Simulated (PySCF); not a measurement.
SnMe(NCO)3, C4H3N3O3Sn.
Geometry (PBE0-D3(BJ)/def2-SVP, Å), atoms numbered from 1 in this order:
```
atom  x, y, z in Å
Sn1    0.0475    0.0024    0.4083
C2     0.0384   -0.1101    2.5079
H3    -0.9998   -0.1712    2.8582
H4     0.5217    0.7887    2.9115
H5     0.5934   -1.0057    2.8152
N6     1.9067    0.2411   -0.3090
C7     2.6868    0.2399   -1.2276
O8     3.4872    0.2513   -2.0765
N9    -1.0439    1.5471   -0.2766
C10   -1.5645    2.0675   -1.2329
O11   -2.0908    2.6153   -2.1183
N12   -0.6887   -1.6566   -0.4587
C13   -1.2053   -2.1577   -1.4268
O14   -1.7082   -2.6958   -2.3316
```

Computed at PBE0/pcSseg-1 (def2-TZVP on Sn) (PySCF, non-relativistic but for the core potentials past Kr), with Q(14N) = 0.02044 b, Q(17O) = −0.0256 b: N6, 14N (I = 1): χzz = 2.384 MHz, η = 0.153; O8, 17O (I = 5/2): χzz = -4.106 MHz, η = 0.164; N9, 14N (I = 1): χzz = 2.332 MHz, η = 0.195; O11, 17O (I = 5/2): χzz = -4.059 MHz, η = 0.210.

(1) Find the zero-field quadrupole resonance frequencies of 14N at N6.

(2) Find the zero-field quadrupole resonance frequencies of 17O at O8.

(3) Find the zero-field quadrupole resonance frequencies of 14N at N9.

(4) Where would the pure quadrupole (NQR) lines of 17O at O11 fall for the rigid, isolated species?

## Answers

(1) From ν± = (3/4)|χ|(1 ± η/3) and ν0 = |χ|η/2: ν+ 1.879 MHz, ν− 1.697 MHz, ν0 0.182 MHz (nitrogen bonded to C and Sn).

(2) From the eigenvalues of H = χ/[4I(2I − 1)] × [3Iz² − I(I + 1) + η(Ix² − Iy²)], steps between neighbouring levels, labelled as for η = 0: ±1/2↔±3/2 0.634 MHz, ±3/2↔±5/2 1.225 MHz (oxygen bonded to C).

(3) From ν± = (3/4)|χ|(1 ± η/3) and ν0 = |χ|η/2: ν+ 1.863 MHz, ν− 1.636 MHz, ν0 0.227 MHz (nitrogen bonded to C and Sn).

(4) From the eigenvalues of H = χ/[4I(2I − 1)] × [3Iz² − I(I + 1) + η(Ix² − Iy²)], steps between neighbouring levels, labelled as for η = 0: ±1/2↔±3/2 0.637 MHz, ±3/2↔±5/2 1.207 MHz (oxygen bonded to C).

In a crystal, neighbours and librations shift these lines. Atoms past krypton carry effective core potentials; spin–orbit coupling is left out. With so small a basis the couplings can be 20 % off.

One conformer stands for the species.

The PBE0/pcSseg-1 Sn:def2-TZVP NMR shielding run behind this (14 atoms in its input) took 2.3 min on one thread of AMD EPYC, with a peak memory of 1.3 GiB. The host was shared with other jobs, which can slow a run.
